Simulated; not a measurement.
Neutral hydrogen, configuration 1s1 (the NIST ground configuration).

All-electron calculation, scalar-relativistic Kohn-Sham, LDA (Slater exchange, Perdew-Wang correlation), spin-polarised, spherical densities, point nucleus; open shells are filled with parallel spins first. Program: a radial shooting solver on a logarithmic mesh with Libxc functionals.

Energy parts (eV):
total: -13.027
kinetic: 12.699
electron-nucleus: -26.277
Hartree: 8.120
exchange-correlation: -7.568

Orbitals (lengths in bohr, moments of r in powers of bohr):
\begin{tabular}{lrrr}
orbital & occ. & eigenvalue (eV) & <r> \\ \hline
1s up & 1 & -7.3204 & 1.581 \\
\end{tabular}

The highest occupied level is 1s up at -7.320 eV. Summed over all electrons, <r^2> = 3.387 bohr^2, which gives a Langevin (diamagnetic) susceptibility term of -2.68 x 10^-6 cm^3/mol. Spin moment in Bohr magnetons: 1. For comparison, the ionisation energy in NIST's Atomic Spectra Database is 13.598 eV (theoretical). In exact Kohn-Sham theory the highest level is minus the ionisation energy, but local and semilocal functionals leave it too shallow, through self-interaction and a potential that decays too fast; potentials with the right tail come closer. The density falls to 0.001 e/bohr^3 at r = 2.95 bohr.

Time and hardware: the run behind this needed 0.02 s (wall time) on one thread (processor not recorded).
